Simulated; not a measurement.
This geometry of CH5BO + FH (10 atoms, charge 0, multiplicity 1) is a first-order saddle point.

All numbers below come from RKS PBE/def2-SVP.

```xyz
10
Properties=species:S:1:pos:R:3
B 0.025 0.121 0.077
O 0.177 0.005 1.585
H -0.620 -0.405 1.969
C 1.372 0.008 -0.726
H 1.656 -1.063 -0.815
H 1.272 0.399 -1.759
H 2.214 0.535 -0.231
H -1.032 -0.327 -0.336
F -0.282 1.792 0.383
H -0.093 1.257 1.341
```

(1) Which two structures does it join? (They come from a converged band through this point; their orientation in space is the band's.)

(2) How far does it lie above each of them?

Answers

(1) Bonds broken: F9–H10. Bonds formed: B1–F9, O2–H10. CH5BO + FH becomes CH6BFO.

First end point:

```xyz
10
Properties=species:S:1:pos:R:3
B -0.069 -0.494 -0.017
O -0.465 0.203 1.107
H -1.250 -0.168 1.549
C 1.180 0.014 -0.803
H 1.951 -0.786 -0.853
H 0.907 0.223 -1.861
H 1.617 0.924 -0.346
H -0.725 -1.477 -0.330
F 1.086 2.297 1.537
H 0.457 1.586 1.504
```

Last end point:

```xyz
10
Properties=species:S:1:pos:R:3
B -0.040 0.410 -0.111
O 0.173 -0.012 1.654
H -0.702 -0.379 1.891
C 1.351 0.046 -0.779
H 1.606 -1.028 -0.676
H 1.301 0.261 -1.869
H 2.192 0.645 -0.370
H -1.038 -0.281 -0.335
F -0.320 1.763 0.057
H 0.167 0.897 2.025
```

(2) 10.2 kcal/mol above the first and 14.9 kcal/mol above the second. This is the barrier of this one path; another mechanism may lie lower. The orbitals stay closed-shell, which can raise the energy where a bond breaks towards radicals; this wasn't checked here.

The run took 2.6 min on 2 threads of Intel(R) Xeon(R) Platinum 8259CL CPU @ 2.50GHz (Skylake/Cascade Lake) (shared host), peak memory 0.14 GiB.
